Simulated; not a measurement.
All-electron atom: Co X in [Ne] 3s1 3p6 3d1 (not the ground configuration). All-electron calculation, scalar-relativistic Kohn-Sham, BLYP, spin-polarised, spherical densities, finite nucleus; open shells are filled with parallel spins first; Fermi nuclear charge, rms radius 3.7875 fm. Program: a radial shooting solver on a logarithmic mesh with Libxc functionals.

Normalised radial functions P(r) = r R(r), r in bohr:

r	2p up	3p up
0.002327	0.0036	0.0016
0.002935	0.0056	0.0024
0.003672	0.0085	0.0037
0.00463	0.0131	0.0057
0.005793	0.0199	0.0086
0.007306	0.0307	0.0133
0.00914	0.0463	0.0200
0.01153	0.0706	0.0305
0.01442	0.1055	0.0456
0.01819	0.1584	0.0684
0.02275	0.2319	0.1000
0.02869	0.3391	0.1460
0.0359	0.4808	0.2064
0.04527	0.6745	0.2880
0.05664	0.9095	0.3852
0.07142	1.1963	0.4994
0.08936	1.4945	0.6091
0.1127	1.7840	0.6959
0.141	1.9876	0.7163
0.1778	2.0525	0.6255
0.2224	1.9279	0.3940
0.2783	1.6195	0.0167
0.3509	1.1715	-0.4748
0.4391	0.7244	-0.9355
0.5537	0.3562	-1.2488
0.6927	0.1393	-1.2832
0.8736	0.0380	-1.0444
1.093	0.0074	-0.6753
1.378	0.0008	-0.3252
1.724	0.0001	-0.1171
2.175	0.0000	-0.0270

2p up: eigenvalue -997.70 eV, 0 radial nodes, <r> = 0.224 bohr, 90 % of the charge inside 0.367 bohr. 3p up: eigenvalue -262.55 eV, 1 radial node at r = 0.281 bohr, <r> = 0.713 bohr, 90 % of the charge inside 1.07 bohr.

Time and hardware: the run behind this needed 0.11 s (wall time) on one thread (processor not recorded).
